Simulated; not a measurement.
Reactions of `[NH2][Ge][Br]`.

Computed with an electronic-structure code on PBE0-D4/def2-TZVP structures; ΔE is electronic, products minus reactants. CCSD(T)/CBS adds triple-zeta CCSD(T) − MP2 to the extrapolated MP2 energy (def2 sets, frozen cores). This one scheme is used for every species. def2 core potentials past Kr. For Br, Ge, Mg, Sn outer-core shells are correlated without core-valence functions, which leaves a few kJ/mol of doubt a bond. Scalar relativity is left out up to krypton. Each species was taken in one conformer, which may not be the lowest.

(1) Order these by ΔE at CCSD(T)/CBS, lowest first. (An estimate is asked.)
A. `[NH2][Ge][Br]` + `FC1=C(Br)C1` → `[Br][Ge][Br]` + `NC1=C(F)C1`
B. `[NH2][Ge][Br]` + `C[O][Sn]([F])([F])[F]` → `[F][Ge][Br]` + `C[O][Sn]([NH2])([F])[F]`
C. `[NH2][Ge][Br]` + `C[S][Mg][Cl]` → `[Cl][Ge][Br]` + `C[S][Mg][NH2]`
D. `[NH2][Ge][Br]` + HCl → `[Cl][Ge][Br]` + NH₃
E. `[NH2][Ge][Br]` + NH₃ → `[NH2][Ge][NH2]` + HBr
F. `[NH2][Ge][Br]` + H₂ → `[GeH][Br]` + NH₃
G. `[NH2][Ge][Br]` + `CN(C)[SiH]` → `[GeH][Br]` + `CN(C)[Si]N`
H. `[NH2][Ge][Br]` + `O[SiH3]` → `[NH2][Ge][O][SiH3]` + HBr

Largest T1 diagnostic: 0.015, for `C[O][Sn]([F])([F])[F]`.

Results:

(1) A (-14.9 kcal/mol), D (-10.6 kcal/mol), B (-1.7 kcal/mol), G (+1.4 kcal/mol), H (+9.1 kcal/mol), F (+17.7 kcal/mol), E (+20.1 kcal/mol), C (+23.7 kcal/mol).

Wall times of runs on species here: PBE0-D4/def2-TZVP vibrational analysis (19 runs), 0.15 s to 3.4 min each. They ran on 2 to 4 threads of various AMD EPYC and Arm Neoverse processors (where recorded), plus one NVIDIA H100 GPU for one of the runs. Some shared hosts and GPUs; development build.
